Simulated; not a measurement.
Input (CAM-B3LYP/def2-TZVPD):

Input:
```yaml
crystal:
  periodic: [false, false, false]
  atoms:
    - {symbol: La, position_ang: [0.18975711, 0.71178202, 0.85426370]}
    - {symbol: I, position_ang: [-0.30132633, 1.40130821, -1.90159842]}
    - {symbol: I, position_ang: [0.09724793, -2.16680963, 0.98286198]}
basis:
  gaussian:
    orbitals: def2-TZVPD
hamiltonian:
  xc: {name: CAM-B3LYP}
total_charge: 1
output: {forces: true}
```

Output:

```
Functional definition: CAM-B3LYP
integrals: 0.11 GiB planned
1240 factors; their error is unknown
integrals: 0.14 GiB planned
359 factors; integrals over basis functions are off by at most 4.4e-5 eV
mean field: 0.95 GiB planned
mean field evaluation 1: about -17053.3862 eV, gradient 3.4e1 eV
mean field evaluation 2: about -17046.6207 eV, gradient 6.1e1 eV
mean field evaluation 4: about -17057.5882 eV, gradient 3.8e0 eV
mean field evaluation 8: about -17057.6167 eV, gradient 8.8e-2 eV
mean field evaluation 16: about -17057.9845 eV, gradient 5.6e-5 eV
mean field -17057.98452023 eV, -626.8693688012 hartree, gradient 5.6e-5 eV, S^2 0.000000; 0 other end points of the search recorded, 0 dependent functions left out
the calculation of the forces begins
reference -17057.98463627 eV, -626.8693730657 hartree; 30, 30 occupied and 131, 131 virtual orbitals, 1240 factors
Total energy: -17057.98463627 eV, -626.8693730657 hartree
Atom 0 at     0.189757     0.711782     0.854264 Å, force    -0.039265    -0.147283    -0.176766 eV/Å
Atom 1 at    -0.301326     1.401308    -1.901598 Å, force     0.026120     0.015559     0.135336 eV/Å
Atom 2 at     0.097248    -2.166810     0.982862 Å, force     0.013144     0.131724     0.041429 eV/Å
Dipole moment:     0.316496     1.187180     1.424825 e Å
```
